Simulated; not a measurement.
Task: The mean radii <r> (bohr) of the occupied orbitals of an atom or ion are listed with their occupations. All-electron calculation, non-relativistic Kohn-Sham, SCAN, spin-polarised, spherical densities, point nucleus; meta-GGA in the generalised Kohn-Sham scheme. Program: a radial shooting solver on a logarithmic mesh with Libxc functionals.

| orbital | occ. | <r> |
|---|---|---|
| 1s up | 1 | 0.01290 |
| 1s down | 1 | 0.01290 |
| 2s up | 1 | 0.05352 |
| 2s down | 1 | 0.05352 |
| 2p up | 3 | 0.04503 |
| 2p down | 3 | 0.04503 |
| 3s up | 1 | 0.1309 |
| 3s down | 1 | 0.1309 |
| 3p up | 3 | 0.1235 |
| 3p down | 3 | 0.1235 |
| 3d up | 5 | 0.1061 |
| 3d down | 5 | 0.1061 |
| 4s up | 1 | 0.2679 |
| 4s down | 1 | 0.2679 |
| 4p up | 3 | 0.2647 |
| 4p down | 3 | 0.2647 |
| 4d up | 5 | 0.2555 |
| 4d down | 5 | 0.2555 |
| 4f up | 7 | 0.2337 |
| 4f down | 7 | 0.2337 |
| 5s up | 1 | 0.5170 |
| 5s down | 1 | 0.5170 |
| 5p up | 3 | 0.5271 |
| 5p down | 3 | 0.5271 |
| 5d up | 5 | 0.5500 |
| 5d down | 5 | 0.5500 |
| 5f up | 7 | 0.6028 |
| 5f down | 7 | 0.6027 |
| 6s down | 1 | 1.042 |
| 6s up | 1 | 1.042 |
| 6p up | 3 | 1.109 |
| 6p down | 3 | 1.109 |
| 6d up | 5 | 1.314 |
| 6d down | 5 | 1.311 |
| 7s up | 1 | 2.480 |
| 7s down | 1 | 2.481 |
| 7p up | 3 | 2.931 |
| 7p down | 2 | 2.961 |

Name the element and its charge. Open shells, if any, are filled with parallel spins first.

Result: Z = 117, tennessine, charge 0: Ts in [Rn] 5f14 6d10 7s2 7p5. The 1s radius gives Z: for a bare nucleus <r> = 1.5/Z, 0.01282 bohr for Z = 117, and screening makes it slightly larger (0.01290 here). The occupations add up to 117, and the charge is Z minus that.

Run time: the calculation behind this needed 0.63 s of wall time on one thread of Arm Neoverse N1. The host was shared with other jobs, which can slow a run.
